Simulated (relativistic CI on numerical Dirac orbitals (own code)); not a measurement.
Slater and spin-orbit integrals, Cn100+

Computed by Dirac-Coulomb-Breit CI, separate exchange-only KLI orbitals for each configuration, model QED, unscaled Slater integrals (own radial code, finite nucleus).

Slater integrals F^k, G^k are unscaled and averaged over j, outside the closed core [Ne]; ζ comes from projecting the Hamiltonian with its Breit term on Σ l·s of the shell.

- 3s 3p: G^1(3s,3p) = 1.1589e+06, ζ(3p) = 1.6448e+07 cm⁻¹; <r>(3s) = 0.1004, <r^2>(3s) = 0.0117, <r>(3p) = 0.1051, <r^2>(3p) = 0.01303 (bohr units).
- 3p2: F^2(3p,3p) = 884540, ζ(3p) = 1.6453e+07 cm⁻¹; <r>(3p) = 0.1052, <r^2>(3p) = 0.01304 (bohr units).
- 3s 3d: G^2(3s,3d) = 823170, ζ(3d) = 1.7873e+06 cm⁻¹; <r>(3s) = 0.1004, <r^2>(3s) = 0.0117, <r>(3d) = 0.09712, <r^2>(3d) = 0.01089 (bohr units).

Averages of the first 10 configurations, taken without configuration mixing, which lowers the lowest level and can move excited configurations by several eV; other configurations of the list can lie among them:

```
Configuration  Parity  States  Average energy above the lowest level (eV)
          3s2    even       1                                         5.3
        3s 3p     odd      12                                      2331.3
          3p2    even      15                                      4698.9
        3s 3d    even      20                                      4027.6
          3d2    even      45                                      8071.3
        3p 3d     odd      60                                      6377.4
        3p 4s     odd      12                                     11807.7
        3s 4s    even       4                                      9448.0
        3d 4s    even      20                                     13485.9
        3s 4p     odd      12                                     10404.2
```

Timing: the run behind this took 1.2 s (wall time) on one thread (processor not recorded).
